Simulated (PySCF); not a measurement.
H2F4Ga2, singlet, at the geometry of the source list; DF-HF/def2-SVP run with PySCF.

PySCF was given this input:
```python
from pyscf import gto, scf

mol = gto.M(
    atom='''
Ga    1.26510000    0.00000000    0.00000000
Ga   -1.26510000    0.00000000   -0.00000000
H    -0.00000000    1.33270000   -0.00000000
F     2.08290000   -0.00000000    1.52740000
F     2.08290000   -0.00000000   -1.52740000
H    -0.00000000   -1.33270000   -0.00000000
F    -2.08290000   -0.00000000    1.52740000
F    -2.08290000   -0.00000000   -1.52740000
''',
    basis='def2-svp',
    verbose=4,
    symmetry=True,
)

mf = scf.RHF(mol)
mf.irrep_nelec = {'Ag': 26, 'B1g': 4, 'B2g': 8, 'B3g': 14, 'Au': 4, 'B1u': 22, 'B2u': 12, 'B3u': 10}
mf = mf.density_fit(auxbasis='def2-universal-jkfit')
mf.kernel()
mf.analyze()
```

The log (banner, timings and long lists left out):

```
PySCF version 2.14.0

[INPUT] verbose = 4
[INPUT] num. atoms = 8
[INPUT] num. electrons = 100
[INPUT] charge = 0
[INPUT] spin (= nelec alpha-beta = 2S) = 0
[INPUT] symmetry True subgroup None
[INPUT] Mole.unit = angstrom
[INPUT] Symbol           X                Y                Z      unit          X                Y                Z       unit  Magmom
[...]
nuclear repulsion = 816.584067620146
point group symmetry = D2h
symmetry origin: [0. 0. 0.]
symmetry axis x: [ 0. -1.  0.]
symmetry axis y: [ 0.00000000e+00  1.11022302e-16 -1.00000000e+00]
symmetry axis z: [1. 0. 0.]
num. orbitals of irrep Ag = 28
num. orbitals of irrep B1g = 8
num. orbitals of irrep B2g = 12
num. orbitals of irrep B3g = 17
num. orbitals of irrep Au = 7
num. orbitals of irrep B1u = 26
num. orbitals of irrep B2u = 18
num. orbitals of irrep B3u = 14
number of shells = 54
number of NR pGTOs = 258
number of NR cGTOs = 130
basis = def2-svp
ecp = {}

******** <class 'pyscf.df.df_jk.DFSymAdaptedRHF'> ********
method = DFSymAdaptedRHF
initial guess = minao
damping factor = 0
level_shift factor = 0
DIIS = <class 'pyscf.scf.diis.CDIIS'>
diis_start_cycle = 1
diis_space = 8
diis_damp = 0
SCF conv_tol = 1e-09
SCF conv_tol_grad = None
SCF max_cycles = 50
direct_scf = False
Freeze 100 electrons in irreps ['Ag', 'B1g', 'B2g', 'B3g', 'Au', 'B1u', 'B2u', 'B3u']
    0 free electrons in irreps
Set gradient conv threshold to 3.16228e-05
Initial guess from minao.
******** <class 'pyscf.df.df.DF'> ********
auxbasis = def2-universal-jkfit
init E= -4243.39814506142
HOMO (Ag) = 0.0539885498792341  LUMO (B2u) = -0.664936985015622  gap/eV = -19.56296

WARN: Ag HOMO 0.0539885498792341 > system LUMO -0.664936985015622

WARN: B3g HOMO -0.66335785079369 > system LUMO -0.664936985015622

WARN: B1u LUMO -0.0916968852211664 < system HOMO 0.0539885498792341

WARN: B2u LUMO -0.664936985015622 < system HOMO 0.0539885498792341

WARN: B3u HOMO -0.341727409925202 > system LUMO -0.664936985015622

cycle= 1 E= -4243.49694524296  delta_E= -0.0988  |g|= 0.572  |ddm|=  5.3
HOMO (Ag) = -0.0798928197752193  LUMO (B2u) = -0.462826241810207  gap/eV = -10.42015

WARN: Ag HOMO -0.0798928197752193 > system LUMO -0.462826241810207

WARN: B2u LUMO -0.462826241810207 < system HOMO -0.0798928197752193

cycle= 2 E= -4243.56649223749  delta_E= -0.0695  |g|= 0.336  |ddm|= 1.13
HOMO (Ag) = -0.0686497795231094  LUMO (B2u) = -0.47822021824041  gap/eV = -11.14498

WARN: Ag HOMO -0.0686497795231094 > system LUMO -0.47822021824041

WARN: B2u LUMO -0.47822021824041 < system HOMO -0.0686497795231094

cycle= 3 E= -4243.58309115904  delta_E= -0.0166  |g|= 0.0597  |ddm|= 0.545
HOMO (Ag) = -0.0661813628395893  LUMO (B2u) = -0.468968237685677  gap/eV = -10.96039

WARN: Ag HOMO -0.0661813628395893 > system LUMO -0.468968237685677

WARN: B2u LUMO -0.468968237685677 < system HOMO -0.0661813628395893

cycle= 4 E= -4243.58620804211  delta_E= -0.00312  |g|= 0.0242  |ddm|= 0.506
HOMO (Ag) = -0.0687717175588256  LUMO (B2u) = -0.468872463035331  gap/eV = -10.88730

WARN: Ag HOMO -0.0687717175588256 > system LUMO -0.468872463035331

WARN: B2u LUMO -0.468872463035331 < system HOMO -0.0687717175588256

cycle= 5 E= -4243.58858138313  delta_E= -0.00237  |g|= 0.02  |ddm|= 0.495
HOMO (Ag) = -0.0698341058785235  LUMO (B2u) = -0.470109377168355  gap/eV = -10.89204

WARN: Ag HOMO -0.0698341058785235 > system LUMO -0.470109377168355

WARN: B2u LUMO -0.470109377168355 < system HOMO -0.0698341058785235

cycle= 6 E= -4243.59028102934  delta_E= -0.0017  |g|= 0.0203  |ddm|= 0.365
HOMO (Ag) = -0.069852627855516  LUMO (B2u) = -0.470137732679037  gap/eV = -10.89231

WARN: Ag HOMO -0.069852627855516 > system LUMO -0.470137732679037

WARN: B2u LUMO -0.470137732679037 < system HOMO -0.069852627855516

cycle= 7 E= -4243.59036405468  delta_E= -8.3e-05  |g|= 0.0203  |ddm|= 0.018
HOMO (Ag) = -0.0876760362916418  LUMO (B2u) = -0.463168457884753  gap/eV = -10.21767

WARN: Ag HOMO -0.0876760362916418 > system LUMO -0.463168457884753

WARN: B2u LUMO -0.463168457884753 < system HOMO -0.0876760362916418

cycle= 8 E= -4243.58023496978  delta_E= 0.0101  |g|= 0.0426  |ddm|= 2.58
HOMO (Ag) = -0.0910393853995668  LUMO (B2u) = -0.462323524881944  gap/eV = -10.10316

WARN: Ag HOMO -0.0910393853995668 > system LUMO -0.462323524881944

WARN: B2u LUMO -0.462323524881944 < system HOMO -0.0910393853995668

cycle= 9 E= -4243.57904777632  delta_E= 0.00119  |g|= 0.0472  |ddm|= 0.316
HOMO (Ag) = -0.0840739709958465  LUMO (B2u) = -0.466669930017703  gap/eV = -10.41097

WARN: Ag HOMO -0.0840739709958465 > system LUMO -0.466669930017703

WARN: B2u LUMO -0.466669930017703 < system HOMO -0.0840739709958465

cycle= 10 E= -4243.58530102577  delta_E= -0.00625  |g|= 0.0364  |ddm|= 1.72
HOMO (Ag) = -0.081938916824428  LUMO (B2u) = -0.46532139624861  gap/eV = -10.43237

WARN: Ag HOMO -0.081938916824428 > system LUMO -0.46532139624861

WARN: B2u LUMO -0.46532139624861 < system HOMO -0.081938916824428

cycle= 11 E= -4243.58305610232  delta_E= 0.00224  |g|= 0.0319  |ddm|= 0.658
HOMO (Ag) = -0.0989344078148631  LUMO (B2u) = -0.460282733514477  gap/eV = -9.83279

WARN: Ag HOMO -0.0989344078148631 > system LUMO -0.460282733514477

WARN: B2u LUMO -0.460282733514477 < system HOMO -0.0989344078148631

cycle= 12 E= -4243.5760513303  delta_E= 0.007  |g|= 0.0534  |ddm|= 1.91
HOMO (Ag) = -0.0985241828292436  LUMO (B2u) = -0.460321164096576  gap/eV = -9.84500

WARN: Ag HOMO -0.0985241828292436 > system LUMO -0.460321164096576

WARN: B2u LUMO -0.460321164096576 < system HOMO -0.0985241828292436

cycle= 13 E= -4243.57634582393  delta_E= -0.000294  |g|= 0.0541  |ddm|= 0.0952
HOMO (Ag) = -0.100313034373705  LUMO (B2u) = -0.460114344658024  gap/eV = -9.79069

WARN: Ag HOMO -0.100313034373705 > system LUMO -0.460114344658024

WARN: B2u LUMO -0.460114344658024 < system HOMO -0.100313034373705

cycle= 14 E= -4243.57601540735  delta_E= 0.00033  |g|= 0.0565  |ddm|= 0.0688
HOMO (Ag) = -0.0952718476953547  LUMO (B2u) = -0.461205721342883  gap/eV = -9.95757

[...]

WARN: B2u LUMO -0.464187756463741 < system HOMO -0.0813865059327687

cycle= 34 E= -4243.58115078708  delta_E= -0.00831  |g|= 0.0276  |ddm|= 2.08
HOMO (Ag) = -0.0809958845910108  LUMO (B2u) = -0.467163938767859  gap/eV = -10.50817

WARN: Ag HOMO -0.0809958845910108 > system LUMO -0.467163938767859

WARN: B2u LUMO -0.467163938767859 < system HOMO -0.0809958845910108

cycle= 35 E= -4243.584527191  delta_E= -0.00338  |g|= 0.028  |ddm|= 1.02
HOMO (Ag) = -0.0921484794527587  LUMO (B2u) = -0.460894861907478  gap/eV = -10.03410

WARN: Ag HOMO -0.0921484794527587 > system LUMO -0.460894861907478

WARN: B2u LUMO -0.460894861907478 < system HOMO -0.0921484794527587

cycle= 36 E= -4243.57624197611  delta_E= 0.00829  |g|= 0.042  |ddm|= 2.36
HOMO (Ag) = -0.0985130578901225  LUMO (B2u) = -0.458759377355351  gap/eV = -9.80280

WARN: Ag HOMO -0.0985130578901225 > system LUMO -0.458759377355351

WARN: B2u LUMO -0.458759377355351 < system HOMO -0.0985130578901225

cycle= 37 E= -4243.57369380702  delta_E= 0.00255  |g|= 0.0453  |ddm|= 0.663
HOMO (Ag) = -0.103815510743839  LUMO (B2u) = -0.459472605297186  gap/eV = -9.67792

WARN: Ag HOMO -0.103815510743839 > system LUMO -0.459472605297186

WARN: B2u LUMO -0.459472605297186 < system HOMO -0.103815510743839

cycle= 38 E= -4243.57555239223  delta_E= -0.00186  |g|= 0.0607  |ddm|= 0.641
HOMO (Ag) = -0.11793585394383  LUMO (B2u) = -0.455963745117236  gap/eV = -9.19821

WARN: Ag HOMO -0.11793585394383 > system LUMO -0.455963745117236

WARN: B2u LUMO -0.455963745117236 < system HOMO -0.11793585394383

cycle= 39 E= -4243.57062951008  delta_E= 0.00492  |g|= 0.0567  |ddm|=  1.3
HOMO (Ag) = -0.118077895999531  LUMO (B2u) = -0.45545147572268  gap/eV = -9.18040

WARN: Ag HOMO -0.118077895999531 > system LUMO -0.45545147572268

WARN: B2u LUMO -0.45545147572268 < system HOMO -0.118077895999531

cycle= 40 E= -4243.57029110447  delta_E= 0.000338  |g|= 0.0552  |ddm|= 0.0958
HOMO (Ag) = -0.124122445433211  LUMO (B2u) = -0.455022350192272  gap/eV = -9.00425

WARN: Ag HOMO -0.124122445433211 > system LUMO -0.455022350192272

WARN: B2u LUMO -0.455022350192272 < system HOMO -0.124122445433211

cycle= 41 E= -4243.56914382602  delta_E= 0.00115  |g|= 0.0549  |ddm|= 0.308
HOMO (Ag) = -0.11871259325288  LUMO (B2u) = -0.455862775767085  gap/eV = -9.17432

WARN: Ag HOMO -0.11871259325288 > system LUMO -0.455862775767085

WARN: B2u LUMO -0.455862775767085 < system HOMO -0.11871259325288

cycle= 42 E= -4243.56966643735  delta_E= -0.000523  |g|= 0.0528  |ddm|= 0.103
HOMO (Ag) = -0.0787736046416971  LUMO (B2u) = -0.468757218287549  gap/eV = -10.61199

WARN: Ag HOMO -0.0787736046416971 > system LUMO -0.468757218287549

WARN: B2u LUMO -0.468757218287549 < system HOMO -0.0787736046416971

cycle= 43 E= -4243.58791707205  delta_E= -0.0183  |g|= 0.0259  |ddm|= 4.62
HOMO (Ag) = -0.077648823592515  LUMO (B2u) = -0.468346728993719  gap/eV = -10.63143

WARN: Ag HOMO -0.077648823592515 > system LUMO -0.468346728993719

WARN: B2u LUMO -0.468346728993719 < system HOMO -0.077648823592515

cycle= 44 E= -4243.58731367161  delta_E= 0.000603  |g|= 0.0243  |ddm|= 0.156
HOMO (Ag) = -0.0777687191392893  LUMO (B2u) = -0.466253564991712  gap/eV = -10.57121

WARN: Ag HOMO -0.0777687191392893 > system LUMO -0.466253564991712

WARN: B2u LUMO -0.466253564991712 < system HOMO -0.0777687191392893

cycle= 45 E= -4243.58303625297  delta_E= 0.00428  |g|= 0.0249  |ddm|= 1.12
HOMO (Ag) = -0.0825050162431875  LUMO (B2u) = -0.467595624118712  gap/eV = -10.47885

WARN: Ag HOMO -0.0825050162431875 > system LUMO -0.467595624118712

WARN: B2u LUMO -0.467595624118712 < system HOMO -0.0825050162431875

cycle= 46 E= -4243.58535003833  delta_E= -0.00231  |g|= 0.0333  |ddm|= 0.705
HOMO (Ag) = -0.077772930807551  LUMO (B2u) = -0.464903508382011  gap/eV = -10.53436

WARN: Ag HOMO -0.077772930807551 > system LUMO -0.464903508382011

WARN: B2u LUMO -0.464903508382011 < system HOMO -0.077772930807551

cycle= 47 E= -4243.58163808131  delta_E= 0.00371  |g|= 0.0248  |ddm|= 1.15
HOMO (Ag) = -0.0743872111852331  LUMO (B2u) = -0.465132998637186  gap/eV = -10.63273

WARN: Ag HOMO -0.0743872111852331 > system LUMO -0.465132998637186

WARN: B2u LUMO -0.465132998637186 < system HOMO -0.0743872111852331

cycle= 48 E= -4243.58179604068  delta_E= -0.000158  |g|= 0.019  |ddm|= 0.0452
HOMO (Ag) = -0.0793224253173959  LUMO (B2u) = -0.463900474370355  gap/eV = -10.46490

WARN: Ag HOMO -0.0793224253173959 > system LUMO -0.463900474370355

WARN: B2u LUMO -0.463900474370355 < system HOMO -0.0793224253173959

cycle= 49 E= -4243.57981964252  delta_E= 0.00198  |g|= 0.0258  |ddm|= 0.586
HOMO (Ag) = -0.0936682661235908  LUMO (B2u) = -0.459839515023059  gap/eV = -9.96403

WARN: Ag HOMO -0.0936682661235908 > system LUMO -0.459839515023059

WARN: B2u LUMO -0.459839515023059 < system HOMO -0.0936682661235908

cycle= 50 E= -4243.57425041138  delta_E= 0.00557  |g|= 0.0398  |ddm|= 1.54
SCF not converged.
SCF energy = -4243.57425041138
**** SCF Summaries ****
Total Energy =                       -4243.574250411376852
Nuclear Repulsion Energy =             816.584067620146243
One-electron Energy =                -7550.862462217054599
Two-electron Energy =                 2490.704144185531277
Two-electron Coulomb Energy =         2678.234409402425172
DFT Exchange-Correlation Energy =     -187.530265216893895
HOMO-LUMO gap [eV] =                    -9.964027203228916
Wave-function symmetry = Ag
occupancy for each irrep:     Ag  B1g  B2g  B3g   Au  B1u  B2u  B3u
                              13    2    4    7    2   11    6    5
**** MO energy ****
[...]
 ** Mulliken pop on meta-lowdin orthogonal AOs  **
 ** Mulliken pop  **
 ** Mulliken atomic charges  **
charge of    0Ga =      0.60144
charge of    1Ga =      0.60144
charge of    2H =     -0.25093
charge of    3F =     -0.17526
charge of    4F =     -0.17526
charge of    5H =     -0.25093
charge of    6F =     -0.17526
charge of    7F =     -0.17526
Dipole moment(X, Y, Z, Debye): -0.00000, -0.00000, -0.00000
```

The run did not converge; its last values are not results.
